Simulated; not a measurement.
CH3AlNO, SMILES `[NH2][Al-][CH]=O` (excited triplet) (charge -1, multiplicity 3). This triplet is an excited state, 1.08 eV above the relaxed singlet at the level frozen-core CCSD(T)/aug-cc-pVDZ.

Cartesian coordinates (Å):
```xyz
7

N      1.6096     0.2244     0.3520
Al     0.3155    -0.6944    -0.5977
C     -1.5295    -0.2245    -0.1056
O     -2.6691    -0.5009    -0.5148
H      2.3965    -0.2705     0.7472
H      1.3314     0.9519     1.0000
H     -1.4544     0.5140     0.7572
```
Charge -1, spin multiplicity 3.

Question: Give the natural occupations of the active orbitals, the CASSCF energy and the corrected energy for frozen-core SC-NEVPT2@CASSCF(6e,6o)/aug-cc-pVTZ // PBE0-D3(BJ)/def2-TZVPD.

Answer: 
| Quantity | Result |
|---|---|
| natural occupations | 1.98, 1.94, 1.00, 1.00, 0.06, 0.02 |
| CASSCF energy | -410.9603 Ha |
| corrected energy | -411.5563 Ha |
